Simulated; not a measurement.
CH7AlGeO can be A, `C[O][GeH2][AlH2]`, or B, `[OH][AlH][CH2][GeH3]`.

Gas-phase electronic energies from the program, PBE0-D4/def2-TZVP geometries. CCSD(T)/CBS is the MP2 limit (def2-TZVPP, def2-QZVPP) plus CCSD(T) − MP2 in def2-TZVPP, frozen cores. DFT in def2-TZVPP. B3LYP here is the variant with VWN-RPA as its local correlation; programs differ in this. For Ge outer-core shells are correlated without core-valence functions, which leaves a few kJ/mol of doubt a bond. Scalar relativity is left out up to krypton. One conformer a species, not always the lowest.

Problem. Which is lower in electronic energy at CCSD(T)/CBS, and by how much? (Estimate.)

Solution. Computed: B, by 48.6 kcal/mol.

Problem. Give E(B) − E(A) in kcal/mol with PBE0-D4, PBE-D4, HF/def2-TZVPP, CCSD(T)/def2-TZVPP, CCSD/def2-TZVPP, B3LYP-D4, B2PLYP. (Estimate.)

Solution. Computed: PBE0-D4 -45.1, PBE-D4 -43.7, HF/def2-TZVPP -43.6, CCSD(T)/def2-TZVPP -47.5, CCSD/def2-TZVPP -47.3, B3LYP-D4 -44.9, B2PLYP -47.0. None reverses the order clearly.

Largest T1 diagnostic: 0.012.

From PBE to PBE0 (25 % exact exchange), in def2-TZVPP and without D4, E(B) − E(A) moves by −1.5 kcal/mol. In def2-TZVPP, CCSD(T) changes the Hartree–Fock value by −3.9 kcal/mol (the triples alone add −0.2 kcal/mol) and MP2 changes it by −7.6 kcal/mol.

Wall-clock times of runs on species here (11 atoms): PBE-D4/def2-TZVPP single point (2 runs), 2.1 to 2.5 s each; B3LYP-D4/def2-TZVPP single point (2 runs), 2.9 to 4.8 s each; PBE0-D4/def2-TZVP relaxation (2 runs), 22 s to 2.3 min each; PBE0-D4/def2-TZVP vibrational analysis, 2.1 min. They ran on 4 threads of Arm Neoverse V2 or Intel Xeon 6975P-C. The hosts were shared with other jobs. The program was a development build.
